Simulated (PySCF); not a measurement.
A geometry optimisation, step by step.

Species: C3H9ClSn.
Numbering: `[CH3:1][Sn:2]([CH3:3])([CH3:4])[Cl:5]` (hydrogens: H6, H7, H8 on C1; H9, H10, H11 on C3; H12, H13, H14 on C4)

Computed by this run: PBE0-D3(BJ)/def2-SVP geometry optimisation, gas phase, def2 core potentials past Kr in PySCF; density fitting, grid level 1; the optimiser is geomeTRIC in internal coordinates, started from a GFN2-xTB structure with every atom displaced at random (about 0.01 Å). 5 of its 11 geometries are shown. The frame can shift and turn from step to step; on so coarse a grid that alone can change the energy by a few meV, and forces under 0.02 eV/Å are noise.

Step 0: E = -21599.2757 eV, largest atomic force 2.597 eV/Å
```
atom  x, y, z in Å  |  force x, y, z in eV/Å
C1     -1.412    1.493   -0.455    0.497   0.407   0.235
Sn2     0.061    0.118    0.356    0.083  -0.474  -1.045
C3      1.998    0.235   -0.669   -0.252  -0.059   1.671
C4     -0.652   -1.935    0.581   -2.014   1.625   0.212
Cl5     0.468    0.861    2.521    0.158   0.239   0.713
H6     -1.685    1.250   -1.480   -0.016  -0.228  -0.389
H7     -2.320    1.484    0.149   -0.223  -0.094   0.247
H8     -1.018    2.531   -0.452    0.000  -0.397   0.065
H9      2.733   -0.387   -0.125   -0.222   0.006  -0.110
H10     1.921   -0.097   -1.677   -0.130  -0.402  -1.223
H11     2.366    1.258   -0.638    0.014   0.429  -0.054
H12    -0.898   -2.363   -0.381    0.007  -0.243  -0.665
H13    -1.616   -1.921    1.175    0.902   0.069  -0.430
H14     0.047   -2.542    1.088    1.197  -0.880   0.771
```

Step 2: E = -21599.4284 eV, largest atomic force 0.249 eV/Å
```
atom  x, y, z in Å  |  force x, y, z in eV/Å
C1     -1.016    1.678   -0.594    0.004  -0.031   0.009
Sn2     0.104    0.082    0.311   -0.119   0.023   0.043
C3      2.015   -0.229   -0.607   -0.011  -0.004  -0.041
C4     -1.131   -1.642    0.680    0.243   0.055   0.007
Cl5     0.648    0.844    2.500    0.029  -0.016  -0.033
H6     -1.304    1.411   -1.622    0.020  -0.010   0.006
H7     -1.929    1.857   -0.008    0.007   0.007   0.013
H8     -0.419    2.600   -0.616    0.008  -0.015   0.012
H9      2.603   -0.957   -0.032   -0.028  -0.004   0.006
H10     1.908   -0.584   -1.643   -0.024  -0.006   0.021
H11     2.548    0.733   -0.614    0.004  -0.012   0.001
H12    -1.490   -2.091   -0.256   -0.026   0.021  -0.025
H13    -1.985   -1.311    1.286   -0.042  -0.039  -0.001
H14    -0.554   -2.390    1.244   -0.064   0.030  -0.018
```

Step 5: E = -21599.4382 eV, largest atomic force 0.087 eV/Å
```
atom  x, y, z in Å  |  force x, y, z in eV/Å
C1     -1.020    1.722   -0.535    0.003   0.009   0.017
Sn2     0.095    0.114    0.338    0.030  -0.004  -0.005
C3      1.961   -0.257   -0.646   -0.017  -0.006   0.006
C4     -1.090   -1.637    0.668   -0.082  -0.027  -0.004
Cl5     0.740    0.838    2.507   -0.017   0.005   0.001
H6     -1.316    1.455   -1.560   -0.006   0.007   0.004
H7     -1.923    1.919    0.060    0.005  -0.003   0.002
H8     -0.404    2.631   -0.564    0.002   0.006   0.005
H9      2.525   -1.010   -0.078    0.009  -0.005  -0.008
H10     1.797   -0.621   -1.670    0.003   0.002  -0.006
H11     2.544    0.674   -0.678    0.003  -0.003  -0.011
H12    -1.442   -2.046   -0.291    0.023  -0.005   0.007
H13    -1.964   -1.378    1.282    0.020   0.014   0.003
H14    -0.504   -2.403    1.195    0.024   0.011  -0.010
```

Step 8: E = -21599.4399 eV, largest atomic force 0.046 eV/Å
```
atom  x, y, z in Å  |  force x, y, z in eV/Å
C1     -1.010    1.761   -0.473    0.000   0.001  -0.007
Sn2     0.097    0.116    0.337   -0.004  -0.017  -0.020
C3      1.932   -0.283   -0.694    0.011   0.005  -0.003
C4     -1.083   -1.644    0.656    0.045   0.011   0.002
Cl5     0.762    0.814    2.507    0.001  -0.003   0.000
H6     -1.332    1.532   -1.500   -0.001   0.004   0.003
H7     -1.897    1.953    0.146    0.004  -0.001   0.006
H8     -0.380    2.661   -0.486    0.000   0.000   0.004
H9      2.495   -1.054   -0.150   -0.002   0.001   0.000
H10     1.731   -0.638   -1.716   -0.006   0.002   0.005
H11     2.539    0.631   -0.743   -0.006   0.001   0.003
H12    -1.433   -2.047   -0.306   -0.013  -0.001   0.003
H13    -1.950   -1.402    1.286   -0.007  -0.005   0.002
H14    -0.470   -2.403    1.162   -0.021   0.002   0.003
```

Step 10: E = -21599.4399 eV, largest atomic force under 0.02 eV/Å
```
atom  x, y, z in Å  |  force x, y, z in eV/Å
C1     -1.008    1.762   -0.469   -0.001  -0.001  -0.001
Sn2     0.099    0.112    0.333   -0.005  -0.007  -0.010
C3      1.933   -0.283   -0.701    0.004   0.002   0.001
C4     -1.085   -1.644    0.656    0.012   0.004   0.002
Cl5     0.764    0.806    2.504    0.003  -0.001   0.001
H6     -1.334    1.540   -1.496    0.000   0.001   0.001
H7     -1.891    1.952    0.156    0.001   0.002   0.003
H8     -0.376    2.661   -0.478    0.001  -0.001   0.003
H9      2.498   -1.054   -0.160   -0.001   0.000  -0.001
H10     1.730   -0.634   -1.723   -0.001  -0.001  -0.002
H11     2.536    0.634   -0.748   -0.002   0.001   0.000
H12    -1.443   -2.049   -0.302   -0.006   0.002   0.000
H13    -1.949   -1.397    1.289   -0.002   0.001  -0.002
H14    -0.477   -2.405    1.164   -0.002  -0.004   0.005
```

Problem. Summarise the path.

Solution. The energy falls by 15.84 kJ/mol from step 0 to step 10; nine tenths of that is first reached at step 2. It never rises by more than 0.2 meV. The largest force goes from 2.597 to under 0.02 eV/Å. Among the bonds Sn2–C3 changes most, from 2.195 to 2.142 Å; the atoms move by 0.051 Å rms after alignment.

Problem. Follow the three bonds and two angles with the largest change from start to end.

Solution. 
```
step  E above end (kJ/mol)  largest force (eV/Å)  Sn2–C3 (Å)  Sn2–Cl5 (Å)  C4–H14 (Å)  H12–C4–H13 (°)  Sn2–C4–H14 (°)
   0                 15.84                 2.597       2.195        2.325       1.055           106.1           111.9
   1                  3.07                 0.631       2.133        2.399       1.114           111.0           107.5
   2                  1.11                 0.249       2.143        2.381       1.100           109.9           109.3
   3                  0.63                 0.113       2.140        2.374       1.095           109.2           110.2
   4                  0.36                 0.112       2.141        2.375       1.096           108.7           110.6
   5                  0.16                 0.087       2.141        2.375       1.099           108.6           110.4
   6                  0.07                 0.042       2.142        2.375       1.100           108.8           110.0
   7                  0.01                 0.034       2.142        2.375       1.100           109.2           109.4
   8                  0.00                 0.046       2.142        2.375       1.099           109.4           109.2
   9                  0.00                 0.028       2.142        2.375       1.099           109.3           109.3
  10                  0.00            under 0.02       2.142        2.375       1.099           109.2           109.4
```

What follows is the cost of the whole optimisation. The run took 90 s of wall time on one thread of an Intel Xeon Platinum 8488C, no GPU, shared host, and the process peaked at 0.58 GiB of memory.
